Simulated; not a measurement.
Species: C$_{3}$H$_{5}$N, SMILES `N=C1CC1` (charge 0, multiplicity 1).

Task: Give a relaxed geometry from the program with B3LYP-D3(BJ)/def2-TZVP.

Result: Several could match; the one computed here: the end point of this relaxation (other conformers can exist; outside a Z-matrix the atoms follow the SMILES, hydrogens last).
Bond lengths (Å): N1–C2 1.255, N1–H5 1.023, C2–C3 1.467, C2–C4 1.456, C3–C4 1.555, C3–H6 1.084, C3–H7 1.084, C4–H8 1.084, C4–H9 1.084. Angles (°): C2–N1–H5 110.7, N1–C2–C3 151.2, N1–C2–C4 144.5, C3–C2–C4 64.3, C2–C3–C4 57.5, C2–C3–H6 118.9, C2–C3–H7 118.9, C4–C3–H6 117.6, C4–C3–H7 117.6, H6–C3–H7 114.6, C2–C4–C3 58.2, C2–C4–H8 118.7, C2–C4–H9 118.7, C3–C4–H8 117.6, C3–C4–H9 117.6, H8–C4–H9 114.6.
